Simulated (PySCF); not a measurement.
## Polarisability and C₆ of At (astatine, neutral)

[Xe] 4f14 5d10 6s2 6p5, 2P determinant. Calculation: PySCF 2.14, in aug-cc-pVTZ-PP with one added diffuse shell each of d, f type with ECP60MDF (6s5p5d3f, 67 functions); a scalar-relativistic core potential. Coupled (time-dependent) response in atomic units; α is the mean over directions.

```csv
method,mean α (bohr³),"α xx, yy, zz",C₆ (like pair),S(−4)
UHF,38.30,"34.67, 40.11, 40.11",462.4,286.7
PBE,41.96,"37.58, 44.15, 44.15",514.1,380.5
PBE0,40.10,"36.07, 42.12, 42.12",488.1,330.3
r2SCAN0,39.33,"35.28, 41.36, 41.36",488.7,294.7
BHandHLYP,39.07,"35.23, 41.00, 41.00",471.2,310.1
```

S(−4) is the Cauchy moment in α(ω) = α(0) + S(−4) ω² + …

Reference α: 42 ± 4 bohr³ (recommended; Schwerdtfeger and Nagle, table of static dipole polarizabilities (2023 update)). Published C₆: 351.0 (Gould and Bucko (2016)).

Spin-orbit coupling is absent.

α(iu) at UHF:

| u (hartree) | α(iu) (bohr³) |
| --- | --- |
| 0 | 38.30 |
| 0.0500 | 37.60 |
| 0.100 | 35.69 |
| 0.200 | 30.05 |
| 0.300 | 24.29 |
| 0.500 | 15.84 |
| 0.750 | 10.00 |
| 1.00 | 6.879 |
| 1.50 | 3.901 |
| 2.00 | 2.564 |
| 3.00 | 1.382 |
| 5.00 | 0.5948 |

A single London oscillator, α(iu) = α/(1 + u²/ω²), gives C₆ = (3/4) ω α². Matching the computed C₆ needs ω = 4 × 462.4 / (3 × 38.30²) = 0.420 hartree.

The components differ because the open shell of this determinant is not spherical; for a pure term their mean is the scalar polarisability.

Energies and moments cover only the electrons outside the core potential. Spin-orbit coupling, absent here, splits the open shell strongly.
